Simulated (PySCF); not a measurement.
Al2(mu-Me)2(OH)4 (C₂H₁₀Al₂O₄), SMILES [Al]([OH])([OH])[CH3].[OH][Al]([CH3])[OH] (of the two monomers; the molecule is their bridged dimer), neutral, multiplicity 1. Atoms are numbered in the order given.

```xyz
18

Al     1.2784    -0.0021     0.0061
Al    -1.2784     0.0021     0.0061
C     -0.0004     1.6725    -0.0679
H      0.8684     2.1154     0.4541
H     -0.8358     2.1246     0.4989
H     -0.0354     2.0664    -1.0939
O      2.0917     0.1775     1.5112
H      2.7944    -0.4051     1.8120
O      2.1365    -0.1563    -1.4741
H      2.9670     0.2978    -1.6408
C      0.0004    -1.6725    -0.0679
H     -0.8684    -2.1154     0.4541
H      0.8358    -2.1246     0.4989
H      0.0354    -2.0664    -1.0939
O     -2.0917    -0.1775     1.5112
H     -2.7944     0.4051     1.8120
O     -2.1365     0.1563    -1.4741
H     -2.9670    -0.2978    -1.6408
```

Coordinates come from a B3LYP-D3(BJ)/def2-SVP optimisation. The isomer is the one that the SMILES or the coordinates give; other isomers of the formula were not compared. Other conformers were not sampled.

Method: HF/pcSseg-1 in PySCF.

GIAO shieldings, no solvent; atoms listed in one row are averaged. δ = σ(ref) − σ: ¹³C against TMS (σ = 192.6 ppm); ¹H against TMS (σ = 31.99 ppm); ¹⁷O against H2O (σ = 333.0 ppm), references at their B3LYP-D3(BJ)/def2-TZVP geometries, non-relativistic.

Problem. Estimate the chemical shifts. (The exact figures need the calculation; the answer reports its results.)

Solution. 
| nucleus | atoms | count | δ (ppm) |
|---|---|---|---|
| ¹³C | C3, C11 | 2 | -7.5 |
| ¹H | H10, H18 | 2 | 1.45 |
| ¹H | H16, H8 | 2 | 1.34 |
| ¹H | H4, H12 | 2 | 0.98 |
| ¹H | H5, H13 | 2 | 0.51 |
| ¹H | H6, H14 | 2 | 0.42 |
| ¹⁷O | O15, O7 | 2 | 18.9 |
| ¹⁷O | O9, O17 | 2 | 10.5 |
